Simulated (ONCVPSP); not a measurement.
**What one change does to a pseudopotential (protactinium (Pa), ONCV)**

ONCVPSP 4.0.1 input, shortened (lines: element, Z, core and valence counts, functional; n l f; lmax; l rc ep ncon nbas qcut; lloc lpopt rc5 dvloc0; l nproj debl; icmod fcfact rcfact), PBE, scalar-relativistic:

```
  Pa 91.00   12    6        4      upf
    1    0    2.00
    2    0    2.00
    2    1    6.00
    3    0    2.00
    3    1    6.00
    3    2   10.00
    4    0    2.00
    4    1    6.00
    4    2   10.00
    4    3   14.00
    5    0    2.00
    5    1    6.00
    5    2   10.00
    5    3    2.00
    6    0    2.00
    6    1    6.00
    6    2    1.50
    7    0    1.50
    3
    0    2.10    0.00    4    8    5.60
    1    2.80    0.00    5   10    5.10
    2    1.45    0.00    4    8    9.50
    3    1.80    0.00    4    8   10.40
    4    4    1.15    2.00
    0    2    2.50
    1    2    1.40
    2    3    1.10
    3    2    3.40
    3    1.75    1.00
```

Change: core correction Teter function, fcfact 1.75, rcfact 1.8.

Cutoffs: the cutoffs (Ha) at which the residual kinetic energy of the hardest occupied pseudo-wave falls to 1 and 0.1 mHa per electron; they do not see the model core or the augmentation charge, which bear on the density cutoff. Errors are all-electron minus pseudo energies relative to the spin-unpolarised reference configuration.

**Question.** How do hardness, ghosts and transferability respond?

**Answer.** The potential gets neither clearly harder nor softer (38 Ha and 43 Ha → 38 Ha and 43 Ha); both files keep a bound ghost (s); the errors of the 4 common tests hardly move. A model core, the more so a compact one, raises the density cutoff, which this test does not measure.

```csv
quantity,base,changed
"cutoff, loose",38 Ha,38 Ha
"cutoff, tight",43 Ha,43 Ha
bound ghosts,s,s
GHOST(+) flags under 300 eV,p at 50.6 eV,p at 50.6 eV
"error for 5d10 5f2 6s2 6p6 6d1 7s2, meV [ΔE -0.91 eV]",+1.3,+1.2
"error for 5d10 5f2 6s2 6p6 6d1 7s1, meV [ΔE 5.67 eV]",-1.9,-2.0
"error for 5d10 5f2 6s2 6p6 6d1 7s0, meV [ΔE 17.50 eV]",-7.2,-7.4
"error for 5d10 5f2 6s2 6p6 6d1 7s0 7p1, meV [ΔE 9.55 eV]",-3.1,-3.3
s: phases at 2.13 bohr within 0.05 rad from the reference energy up to (Ha; the scan ends near 5),to the end of the scan,to the end of the scan
p: phases at 2.84 bohr within 0.05 rad from the reference energy up to (Ha; the scan ends near 5),1.8,1.8
d: phases at 1.47 bohr within 0.05 rad from the reference energy up to (Ha; the scan ends near 5),to the end of the scan,to the end of the scan
f: phases at 1.82 bohr within 0.05 rad from the reference energy up to (Ha; the scan ends near 5),to the end of the scan,to the end of the scan
"rms error of d²Exc/dni dnj with the model core, mHa",2.33,0.82
```

 A true bound ghost makes a file unfit for plane-wave use even where its test errors are small: the radial tests pick states by their node count and pass the ghost by.

Two timed runs behind this needed 6.1 s of wall time each, on one thread (processor not recorded).
